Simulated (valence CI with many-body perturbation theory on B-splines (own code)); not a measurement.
**E1 line list for Lv35+**

Computed by relativistic CI+MBPT: three valence electrons over a frozen Dirac-Fock core [Xe] 4f14 5d10, radial functions for each j: 8 s, 8 p, 9 d, 9 f, 6 g, 3 h, 2 i, with the one-electron correlation potential Σ1, the two-electron term Σ2, the three-electron term Σ3, Breit, model QED; selected CI, second order for the rest (own B-spline code, finite nucleus).

No measured spectrum was set against this ion. As an estimate, large intervals hold to a few tenths of a per cent, small ones and those within an open d or f shell to about a per cent. The start configuration was taken from a lighter ion of the sequence.

Lines 151 to 195 of 195 in falling wavelength, among levels below 437250 cm⁻¹, chosen from the strongest by gf and those to the six lowest levels. Wavelengths and rates use the calculated energies. Electric multipoles are in the length gauge, E1 and E2 with the static RPA response of the core. Weak lines are less certain than strong ones. Lines between different terms over intervals too small for the method are left out, as are lines whose strength nearly cancels. The highest levels of a list are the least certain.

Levels are named by their leading jj configuration (3d3/2^4 stands for four electrons in 3d with j = 3/2), which in mixed levels can hold well under half, so a name can repeat and another be missing. Letters in brackets count levels of one name in rising energy.

```tsv
λ vac (nm)	Upper	Lower	A (s⁻¹)	S (a.u.)
39.12	(5f5/2 5f7/2 6s) J=13/2	(5f5/2^2 5f7/2) J=11/2 [a]	3.74e+04	1.55e-05
38.08	(5f5/2 5f7/2 6s) J=7/2 [a]	(5f5/2^3) J=5/2	1.01e+03	2.20e-07
38.03	(5f5/2 5f7/2 6s) J=11/2 [b]	(5f5/2^2 5f7/2) J=11/2 [a]	4.04e+04	1.32e-05
37.02	(5f7/2^2 6s) J=13/2	(5f5/2^2 5f7/2) J=11/2 [b]	2.74e+05	9.62e-05
36.77	(5f5/2 5f7/2 6s) J=5/2 [a]	(5f5/2^3) J=5/2	1.98e+04	2.91e-06
36.63	(5f7/2^2 6s) J=11/2	(5f5/2^2 5f7/2) J=9/2 [b]	1.81e+05	5.28e-05
36.12	(5f5/2 5f7/2 6s) J=7/2 [b]	(5f5/2^3) J=5/2	1.34e+05	2.49e-05
35.62	(5f7/2^2 6s) J=13/2	(5f5/2^2 5f7/2) J=15/2	5.49e+04	1.72e-05
35.21	(5f7/2^2 6s) J=9/2	(5f5/2^2 5f7/2) J=7/2 [b]	4.66e+04	1.01e-05
34.75	(5f7/2^2 6s) J=7/2	(5f5/2^2 5f7/2) J=5/2 [b]	1.23e+05	2.03e-05
34.28	(5f5/2 5f7/2 6s) J=5/2 [a]	(5f5/2^3) J=3/2	3.66e+05	4.37e-05
34.11	(5f5/2 5f7/2 6s) J=3/2 [a]	(5f5/2^3) J=5/2	6.31e+05	4.94e-05
34.10	(5f5/2 5f7/2 6s) J=5/2 [b]	(5f5/2^3) J=5/2	1.39e+05	1.63e-05
33.84	(5f7/2^2 6s) J=13/2	(5f5/2^2 5f7/2) J=13/2	4.70e+05	1.26e-04
33.71	(5f7/2^2 6s) J=9/2	(5f5/2^2 5f7/2) J=7/2 [a]	1.00e+05	1.90e-05
33.01	(5f7/2^2 6s) J=5/2	(5f5/2^2 5f7/2) J=3/2 [b]	1.07e+05	1.14e-05
32.93	(5f7/2^2 6s) J=5/2	(5f5/2^2 5f7/2) J=5/2 [b]	7.76e+04	8.20e-06
32.73	(5f5/2 5f7/2 6s) J=11/2 [a]	(5f5/2^3) J=9/2	2.43e+04	5.04e-06
32.61	(5f5/2 5f7/2 6s) J=3/2 [b]	(5f5/2^3) J=5/2	8.41e+05	5.76e-05
32.46	(5f5/2 5f7/2 6s) J=9/2 [a]	(5f5/2^3) J=9/2	7.52e+03	1.27e-06
32.40	(5f7/2^2 6s) J=7/2	(5f5/2^2 5f7/2) J=7/2 [a]	3.52e+05	4.73e-05
32.36	(5f7/2^2 6s) J=11/2	(5f5/2^2 5f7/2) J=13/2	1.32e+06	2.66e-04
32.31	(5f7/2^2 6s) J=9/2	(5f5/2^2 5f7/2) J=9/2 [a]	3.48e+05	5.80e-05
32.13	(5f7/2^2 6s) J=7/2	(5f5/2^2 5f7/2) J=5/2 [a]	5.31e+04	6.96e-06
32.11	(5f5/2 5f7/2 6s) J=7/2 [a]	(5f5/2^3) J=9/2	2.91e+05	3.81e-05
31.96	(5f5/2 5f7/2 6s) J=3/2 [a]	(5f5/2^3) J=3/2	4.52e+04	2.91e-06
31.95	(5f5/2 5f7/2 6s) J=5/2 [b]	(5f5/2^3) J=3/2	1.95e+03	1.88e-07
31.24	(5f5/2 5f7/2 6s) J=9/2 [b]	(5f5/2^3) J=9/2	8.75e+05	1.32e-04
31.18	(5f7/2^2 6s) J=11/2	(5f5/2^2 5f7/2) J=9/2 [a]	1.31e+04	2.35e-06
31.10	(5f7/2^2 6s) J=7/2	(5f5/2^2 5f7/2) J=9/2 [a]	1.04e+06	1.24e-04
30.96	(5f7/2^2 6s) J=13/2	(5f5/2^2 5f7/2) J=11/2 [a]	3.41e+03	6.99e-07
30.73	(5f7/2^2 6s) J=9/2	(5f5/2^2 5f7/2) J=11/2 [a]	2.50e+04	3.59e-06
30.71	(5f5/2 5f7/2 6s) J=7/2 [b]	(5f5/2^3) J=9/2	1.21e+06	1.38e-04
30.64	(5f5/2 5f7/2 6s) J=3/2 [b]	(5f5/2^3) J=3/2	1.55e+06	8.81e-05
30.63	(5f7/2^2 6s) J=5/2	(5f5/2^2 5f7/2) J=3/2 [a]	9.13e+04	7.77e-06
30.56	(5f7/2^2 6s) J=5/2	(5f5/2^2 5f7/2) J=5/2 [a]	5.19e+05	4.39e-05
29.76	(5f5/2 5f7/2 6s) J=1/2	(5f5/2^3) J=3/2	1.03e+06	2.67e-05
29.71	(5f7/2^2 6s) J=11/2	(5f5/2^2 5f7/2) J=11/2 [a]	2.50e+05	3.89e-05
28.83	(5f5/2 5f7/2 6s) J=11/2 [b]	(5f5/2^3) J=9/2	1.04e+05	1.48e-05
26.85	(5f7/2^2 6s) J=7/2	(5f5/2^3) J=5/2	5.95e+02	4.55e-08
25.75	(5f7/2^2 6s) J=5/2	(5f5/2^3) J=5/2	8.84e+03	4.47e-07
24.50	(5f7/2^2 6s) J=5/2	(5f5/2^3) J=3/2	5.36e+03	2.34e-07
24.43	(5f7/2^2 6s) J=9/2	(5f5/2^3) J=9/2	2.40e+04	1.73e-06
23.79	(5f7/2^2 6s) J=11/2	(5f5/2^3) J=9/2	2.26e+03	1.80e-07
23.74	(5f7/2^2 6s) J=7/2	(5f5/2^3) J=9/2	1.23e+03	6.50e-08
```

Time and hardware: the calculation behind this took 2.7 min (wall time) on one thread of Arm Neoverse V1. The host was shared with other jobs.
